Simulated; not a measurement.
A set of 12 reactions (redistribution), with CCSD(T)/CBS values in kJ/mol:

| reaction | ΔE |
| --- | --- |
| `CO[SiH](F)[O][GeH3]` + `C[SiH2]C[SiH2]Cl` → `C[SiH2][CH2][GeH3]` + `CO[SiH](F)O[SiH2]Cl` | -60.2 |
| `B[O][AlH][NH2]` + `[SiH3]CC=[Se]` → `[NH2][AlH][CH2]C=[Se]` + `BO[SiH3]` | 37.7 |
| `C=C[SiH](C)O[SiH3]` + `C[SiH2][SnH3]` → `C[SiH](C)O[SiH3]` + `C=C[SiH2][SnH3]` | -0.7 |
| `O=CBBr` + `FC([SiH3])[TeH]` → `O=CB[TeH]` + `FC([SiH3])Br` | 22.7 |
| `CO[SiH](F)[O][GeH3]` + `C=C([SiH3])Br` → `C=[C]([GeH3])Br` + `CO[SiH](F)O[SiH3]` | -52.8 |
| `[SiH3]C(Cl)(Cl)[TeH]` + `N=C([SiH3])[SiH3]` → `N=C([SiH3])[TeH]` + `[SiH3]C([SiH3])(Cl)Cl` | -36.0 |
| `[OH][In]([Cl])[Cl]` + `C[N](C)[Zr]([NH2])([F])[Cl]` → `C[N](C)[In]([OH])[Cl]` + `[NH2][Zr]([F])([Cl])[Cl]` | 9.3 |
| `F[SiH](F)[SiH](Cl)Cl` + `C[SiH2]S[SiH3]` → `C[SiH2]S[SiH](Cl)Cl` + `F[SiH](F)[SiH3]` | -18.5 |
| `[BH2][SnH]([Cl])[O]C` + `[SiH3]N[SiH2]O[SiH3]` → `C[O][SnH]([Cl])[O][SiH3]` + `B[SiH2]N[SiH3]` | 100.1 |
| `B[CH2][SnH3]` + `F[CH]([SiH3])[GeH3]` → `B[CH]([SiH3])[GeH3]` + `F[CH2][SnH3]` | -8.5 |
| `B[CH2][SnH3]` + `CO[SiH](O)O[SiH3]` → `[SiH3]B[CH2][SnH3]` + `CO[SiH](O)O` | 112.8 |
| `C[SiH](F)Cl` + `[F][Ge]([F])([F])[SeH]` → `C[Si](F)(Cl)[SeH]` + `[F][GeH]([F])[F]` | -12.2 |

Computed with an electronic-structure code on PBE0-D4/def2-TZVP structures; ΔE is electronic, products minus reactants. CCSD(T)/CBS adds triple-zeta CCSD(T) − MP2 to the extrapolated MP2 energy (def2 sets, frozen cores). Functionals use def2-TZVPP. Elements past krypton have def2 core potentials. For Br, Ge, In, Se, Sn, Te, Zr outer-core shells are correlated without core-valence functions, which leaves a few kJ/mol of doubt a bond. Scalar relativity is left out up to krypton. One conformer a species, not always the lowest.

Give the mean, mean absolute and largest difference (level minus CCSD(T)/CBS, kJ/mol) for: PBE-D4, PBE0-D4, ωB97X-V, B2PLYP, PBE, r2SCAN, HF/def2-TZVPP, MP2/def2-TZVPP, CCSD/def2-TZVPP, CCSD(T)/def2-TZVPP, MP2/def2-QZVPP, HF/CBS(def2), MP2/CBS(def2), CCSD/CBS(def2). (An estimate is asked.)

The calculation gave: 
```json
{"level": "PBE-D4", "mean": "-1.9", "mean absolute": "6.8", "largest": "-23.4"}
{"level": "PBE0-D4", "mean": "-1.1", "mean absolute": "4.3", "largest": "-13.9"}
{"level": "ωB97X-V", "mean": "0.9", "mean absolute": "2.5", "largest": "7.9"}
{"level": "B2PLYP", "mean": "2.2", "mean absolute": "3.8", "largest": "7.8"}
{"level": "PBE", "mean": "-1.0", "mean absolute": "7.4", "largest": "-22.2"}
{"level": "r2SCAN", "mean": "-0.4", "mean absolute": "4.3", "largest": "-11.3"}
{"level": "HF/def2-TZVPP", "mean": "6.4", "mean absolute": "8.2", "largest": "35.9"}
{"level": "MP2/def2-TZVPP", "mean": "0.8", "mean absolute": "2.6", "largest": "8.1"}
{"level": "CCSD/def2-TZVPP", "mean": "1.8", "mean absolute": "3.1", "largest": "5.6"}
{"level": "CCSD(T)/def2-TZVPP", "mean": "0.9", "mean absolute": "2.2", "largest": "5.0"}
{"level": "MP2/def2-QZVPP", "mean": "0.4", "mean absolute": "2.0", "largest": "6.5"}
{"level": "HF/CBS(def2)", "mean": "6.5", "mean absolute": "8.3", "largest": "39.0"}
{"level": "MP2/CBS(def2)", "mean": "0.0", "mean absolute": "2.2", "largest": "5.7"}
{"level": "CCSD/CBS(def2)", "mean": "1.0", "mean absolute": "1.4", "largest": "5.1"}
```

The largest T1 diagnostic in the set is 0.017, for `O=CB[TeH]` (customary mark 0.02).

CCSD(T)/CBS is a level of theory with its own doubt, and the functionals carry their triple-zeta basis error, so these figures describe this set and don't rank the functionals.

Wall-clock times of runs on species here (5 to 16 atoms): PBE-D4/def2-TZVPP single point (46 runs), 0.95 to 7 s each on 2 to 4 threads, plus one NVIDIA H100 GPU for 13 of the runs; PBE0-D4/def2-TZVPP single point (46 runs), 1 to 8.5 s each on 2 to 4 threads, plus one NVIDIA H100 GPU for 13 of the runs; wB97X-V/def2-TZVPP single point (46 runs), 2.6 to 22 s each on 2 to 4 threads, plus one NVIDIA H100 GPU for 13 of the runs; PBE0-D4/def2-TZVP relaxation (46 runs), 8.5 s to 6.3 min each on 2 to 4 threads, plus one NVIDIA H100 GPU for 13 of the runs; CCSD(T)/def2-TZVPP single point (46 runs), 2.3 s to 11 min each on 2 to 4 threads, plus one NVIDIA H100 GPU for 14 of the runs; PBE0-D4/def2-TZVP vibrational analysis (25 runs), 25 s to 7.6 min each on 2 to 4 threads, plus one NVIDIA H100 GPU for 2 of the runs. They ran on various AMD EPYC, Arm Neoverse and Intel Xeon processors (where recorded). Some hosts and some GPUs were shared with other jobs. The program was a development build.
